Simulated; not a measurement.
One start relaxed at several levels (unnamed code in def2-TZVP; correlated levels with the program's default frozen cores; the program runs unrestricted): H4Si2, multiplicity 3.

```xyz
6

Si    -0.6259     0.0624     0.0099
Si     1.4878     0.7358    -0.0602
H     -0.8470    -0.7322     1.2452
H     -1.5316     1.1519     0.0014
H     -0.8969    -0.8106    -1.1809
H      2.4137    -0.4073    -0.0154
```
Charge 0, spin multiplicity 3.

CCSD(T) started from a stationary point reached with PBE0/def2-TZVP. Bonds are judged by distance (1.2 times the sum of covalent radii, 1.32 for bridging hydrogen, 1.5 where pieces are held stiffly; atoms across a flat four-ring of two O, N, S or halogen bridges, and doubly bridged s-block atoms, are not joined).

The multiplicity alone is fixed; the levels may sit in different spatial states.

```csv
level,first stationary point,lowering from it (kcal/mol),final structure,point group,Si–Si bonds (Å),Si–H bonds (Å),lowest mode (cm⁻¹),"rough cost (core-s, shared machine)"
PBE,minimum,0.0,same bonds,Cs,2.326,1.495 to 1.504,106,50
r2SCAN,minimum,0.0,same bonds,Cs,2.314,1.484 to 1.491,107,100
B3LYP (VWN5),minimum,0.0,same bonds,Cs,2.332,1.481 to 1.492,115,90
PBE0,minimum,0.0,same bonds,Cs,2.317,1.485 to 1.492,117,90
CCSD(T),minimum,0.0,same bonds,Cs,___,___,___,2000 (from a pre-relaxed start)
```

### Question
Estimate the withheld CCSD(T) entries.

### Answer

- CCSD(T), Si–Si bonds (Å): 2.331
- CCSD(T), Si–H bonds (Å): 1.481 to 1.489
- CCSD(T), lowest mode (cm⁻¹): 119

PBE: At this level the state lies 10.5 kcal/mol above the end found at multiplicity 1.
PBE, B3LYP (VWN5): At the end point <S²> = 2.00.
r2SCAN: At this level the state lies 6.10 kcal/mol above the end found at multiplicity 1, a state with doubts of its own.
r2SCAN, PBE0: At the end point <S²> = 2.01.
B3LYP (VWN5): At this level the state lies 13.5 kcal/mol above the end found at multiplicity 1.
PBE0: At this level the state lies 8.80 kcal/mol above the end found at multiplicity 1, a state with doubts of its own.
CCSD(T): At this level the state lies 12.7 kcal/mol above the end found at multiplicity 1.
CCSD(T): At the end point <S²> of the reference = 2.01.
